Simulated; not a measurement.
Gas-phase electronic energies from the program, PBE0-D4/def2-TZVP geometries. CCSD(T)/CBS is the MP2 limit (def2-TZVPP, def2-QZVPP) plus CCSD(T) − MP2 in def2-TZVPP, frozen cores. This one scheme is used for every species. DFT in def2-TZVPP. B3LYP here is the variant with VWN-RPA as its local correlation; programs differ in this. Scalar relativity is left out up to krypton. One conformer a species, not always the lowest.

`[F][Zn][CH]1CO1` + H–F → `FC1CO1` + `[F][ZnH]`  (substitution at a C–Zn bond)

```json
{"level": "LDA (SPW92)", "ΔE (kJ/mol)": "9.0", "difference from CCSD(T)/CBS": "-21.0"}
{"level": "BLYP-D4", "ΔE (kJ/mol)": "15.2", "difference from CCSD(T)/CBS": "-14.8"}
{"level": "PBE0-D4", "ΔE (kJ/mol)": "15.7", "difference from CCSD(T)/CBS": "-14.3"}
{"level": "B3LYP-D4", "ΔE (kJ/mol)": "12.9", "difference from CCSD(T)/CBS": "-17.1"}
{"level": "B2PLYP", "ΔE (kJ/mol)": "16.6", "difference from CCSD(T)/CBS": "-13.4"}
{"level": "MP2/def2-SVP", "ΔE (kJ/mol)": "10.8", "difference from CCSD(T)/CBS": "-19.2"}
{"level": "CCSD/def2-SVP", "ΔE (kJ/mol)": "0.0", "difference from CCSD(T)/CBS": "-30.0"}
{"level": "HF/def2-QZVPP", "ΔE (kJ/mol)": "-9.2", "difference from CCSD(T)/CBS": "-39.2"}
{"level": "SCS-MP2/def2-QZVPP", "ΔE (kJ/mol)": "30.9", "difference from CCSD(T)/CBS": "0.9"}
{"level": "CCSD/CBS(def2)", "ΔE (kJ/mol)": "26.8", "difference from CCSD(T)/CBS": "-3.2"}
{"level": "CCSD(T)/CBS", "ΔE (kJ/mol)": "30.0", "difference from CCSD(T)/CBS": "0"}
```

What do rigid-rotor, harmonic-oscillator terms from PBE0-D4/def2-TZVP frequencies (298.15 K, 1 bar) make of the CCSD(T)/CBS value? (An estimate is asked.)

Computed: ΔZPE = -0.6 kJ/mol, ΔH = +25.2 kJ/mol, ΔS = -1 J/(mol·K), ΔG = +25.6 kJ/mol.

Largest T1 diagnostic among the species: 0.018.

Leaving LDA and LC-ωPBE aside and taking each functional with its dispersion term where it has one, the values, not all of them listed here, spread over 20.4 kJ/mol, from B97M-V to PBE-QIDH. LDA lies −5.6 kJ/mol from PBE without D4. The D4 term adds +4.4 kJ/mol with B3LYP and +2.4 kJ/mol with PBE0; it sums over pairs of atoms, weighted by their polarisabilities, and B3LYP, whose exchange is more repulsive, gets the larger term. In def2-TZVPP, CCSD(T) changes the Hartree–Fock value by +32.4 kJ/mol (the triples alone add +3.2 kJ/mol) and MP2 by +45.9 kJ/mol.

Wall-clock times of runs on species here (2 to 8 atoms): CCSD(T)/def2-QZVPP single point, 0.75 s on 2 threads; LC-wPBE/def2-TZVPP single point (2 runs), 0.91 to 1.9 s each on 2 to 4 threads; CCSD(T)/def2-SVP single point (2 runs), 0.15 to 3 s each on 2 threads; B97M-V/def2-TZVPP single point (4 runs), 0.45 to 10 s each on 2 to 4 threads; MP2/def2-QZVPP single point, 20 s on 2 threads; PBE0-D4/def2-TZVP vibrational analysis (4 runs), 1.2 to 99 s each on 2 to 4 threads. They ran on AMD EPYC 7R13 or Arm Neoverse V2 (where recorded). Some hosts were shared, and the program was a development build.
